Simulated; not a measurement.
The numbers below are computed, except where a source is named.
All-electron atom: At XLII in [Kr] 4d8. Code: a radial shooting solver on a logarithmic mesh with Libxc functionals. Model: Dirac Kohn-Sham, PBE, spin-unpolarised, spherical densities, finite nucleus; open shells fill j = l - 1/2 first; Fermi nuclear charge, rms radius 5.5391 fm.

Unscreened Slater integrals over Kohn-Sham orbitals (cm^-1). Large and small components are both included.

F0(4d5/2,4d5/2): 551070
F2(4d5/2,4d5/2): 280460
F4(4d5/2,4d5/2): 190980
F0(4d5/2,4d3/2): 556670
F2(4d5/2,4d3/2): 282670
G2(4d5/2,4d3/2): 280770
G4(4d5/2,4d3/2): 191260
F0(4d5/2,4p3/2): 547240
F2(4d5/2,4p3/2): 279460
G1(4d5/2,4p3/2): 344370
G3(4d5/2,4p3/2): 221390
F0(4d5/2,4p1/2): 567480
G3(4d5/2,4p1/2): 230520
F0(4d3/2,4d3/2): 562530
F2(4d3/2,4d3/2): 285330
F0(4d3/2,4p3/2): 552620
F2(4d3/2,4p3/2): 281070
G1(4d3/2,4p3/2): 341640
G3(4d3/2,4p3/2): 220350
F0(4d3/2,4p1/2): 573750
G1(4d3/2,4p1/2): 368970
F0(4p3/2,4p3/2): 545160
F2(4p3/2,4p3/2): 282960
F0(4p3/2,4p1/2): 564540
G2(4p3/2,4p1/2): 281930
F0(4p1/2,4p1/2): 587410

The run behind this took 0.09 s (wall time) on one thread (processor not recorded).
